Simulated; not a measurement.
Reactions of `CCB(Cl)Br`.

Gas-phase electronic energies from the program, PBE0-D4/def2-TZVP geometries. CCSD(T)/CBS adds triple-zeta CCSD(T) − MP2 to the extrapolated MP2 energy (def2 sets, frozen cores). This one scheme is used for every species. DFT in def2-TZVPP. Elements past krypton have def2 core potentials. For Br, In outer-core shells are correlated without core-valence functions, which leaves a few kJ/mol of doubt a bond. Scalar relativity is left out up to krypton. Each species was taken in one conformer, which may not be the lowest.

```
                                                              reaction  CCSD(T)/CBS(def2) (kJ/mol)
           `CCB(Cl)Br` + `C=C(N)[SiH3]` → `C=C([SiH3])NC` + `CB(Cl)Br`                          25
                     `CCB(Cl)Br` + `[InH3]` → `C[CH2][InH2]` + `ClBBr`                          35
            `CCB(Cl)Br` + `C=[N][AlH2]` → `C=[N][AlH][CH2]C` + `ClBBr`                           ?
            `CCB(Cl)Br` + `[OH][Zn][SH]` → `CCB(O)Br` + `[SH][Zn][Cl]`                        -138
`CCB(Cl)Br` + `[SH][In]([Cl])[Cl]` → `CCB(S)Cl` + `[Cl][In]([Cl])[Br]`                         -32
              `CCB(Cl)Br` + `[CH3][ZnH]` → `ClBBr` + `C[CH2][Zn][CH3]`                          37
                                 `CCB(Cl)Br` + H₂S → `SB(Cl)Br` + `CC`                         -60
                   `CCB(Cl)Br` + `BOC(C)=O` → `CBOC(C)=O` + `CB(Cl)Br`                           ?
```

(1) Fill in the missing values. (Estimate.)

Largest T1 diagnostic: 0.016, for `[OH][Zn][SH]`.

Results:

(1) The calculation gave: `CCB(Cl)Br` + `C=[N][AlH2]` → `C=[N][AlH][CH2]C` + `ClBBr`: +23.7 kJ/mol; `CCB(Cl)Br` + `BOC(C)=O` → `CBOC(C)=O` + `CB(Cl)Br`: -60.3 kJ/mol.

Wall-clock times of runs on species here (3 to 14 atoms): PBE0-D4/def2-TZVPP single point (22 runs), 0.25 to 11 s each on 2 to 4 threads; PBE0-D4/def2-TZVP vibrational analysis (21 runs), 2.9 s to 3.2 min each on 2 to 4 threads, plus one NVIDIA H100 GPU for one of the runs. They ran on various AMD EPYC, Arm Neoverse and Intel Xeon processors (where recorded). Some hosts and some GPUs were shared with other jobs. The program was a development build.
